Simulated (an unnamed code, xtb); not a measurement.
## CH9N2Si+: 8 structures ranked

8 gas-phase structures of CH9N2Si+, found in a search over its isomers (lower ones may exist). Each was relaxed with GFN2-xTB; where two conformers were screened, the lower at r2SCAN-D4/def2-SVP is listed:

A. `C[Si@H](N)[NH3+]`, a singlet
B. `NC[SiH2][NH3+]`, a singlet
C. `[NH3+]CN[SiH3]`, a singlet
D. `NC[NH2+][SiH3]`, a singlet
E. `CN[SiH2][NH3+]`, a singlet
F. a singlet given by its coordinates
G. `N[SiH2]C[NH3+]`, a singlet
H. `C[NH2+][SiH2]N`, a singlet

F (Å):

```xyz
13

C    -0.0089    0.4951   -0.3078
N     1.3379    0.3393    0.3038
N    -2.1925    0.7620    2.0214
Si   -0.2526    0.5292    1.5418
H    -0.1010    1.3944   -0.9029
H    -0.3061   -0.3622   -0.8974
H     1.9778    1.0917    0.0744
H     1.7885   -0.5400    0.0760
H     0.1938    1.7681    2.1436
H    -0.1076   -0.7755    2.1521
H    -2.5837    1.6058    1.6036
H    -2.3157    0.8351    3.0298
H    -2.7563   -0.0248    1.7016
```

Close contacts (Å): C1–N2 1.49, C1–Si4 1.87, N2–Si4 2.02, N3–Si4 2.01, C1–H5 1.08, C1–H6 1.08, N2–H7 1.01, N2–H8 1.01, N3–H11 1.02, N3–H12 1.02, N3–H13 1.02, Si4–H9 1.45, Si4–H10 1.45.

**Question.** Estimate their order in r2SCAN-D4/def2-SVP energy at these geometries, lowest first.

**Answer.** Calculated order at r2SCAN-D4/def2-SVP: A (0.0), H (16.6), E (21.2), G (28.8), B (30.6), F (32.8), C (43.4), D (44.2) kcal/mol. Less than 1 kcal/mol parts C and D, so the order within that pair means little.

Energies above the lowest of each column, in kcal/mol; the last columns are at BLYP-D3(BJ)/def2-SVP geometries and were run for some of them only (a dash: not run or not comparable):

```csv
structure,GFN2-xTB,HF/STO-3G,r2SCAN-D4/def2-SVP,BLYP-D3(BJ)/def2-SVP,CCSD(T)/def2-SVP + ΔMP2/def2-TZVPP
A,4.2,0.0,0.0,0.0,0.0
H,0.0,10.6,16.6,15.6,17.8
E,3.3,16.0,21.2,–,–
G,24.0,29.1,28.8,–,–
B,27.4,15.2,30.6,–,–
F,30.9,33.2,32.8,–,–
C,23.1,43.6,43.4,–,–
D,21.8,31.9,44.2,–,–
```

CCSD(T)/def2-SVP + ΔMP2/def2-TZVPP puts A lowest of those it was run on; GFN2-xTB picks H. Flexible structures stand in one conformer each, not always the lowest. Frequencies (BLYP-D3(BJ)/def2-SVP) were run for A, H alone. ΔMP2 is the change of the MP2 energy from the smaller to the larger basis.

Over these structures GFN2-xTB departs from r2SCAN-D4/def2-SVP by 8.9 kcal/mol on average once a common shift is removed. The r2SCAN-D4/def2-SVP energy: about 1.2 s on a shared host (unnamed code).

Hardware for the timed runs behind this: 2 threads of Intel Xeon Platinum 8488C (Sapphire Rapids). The machines were shared, and the unnamed code was a development build.
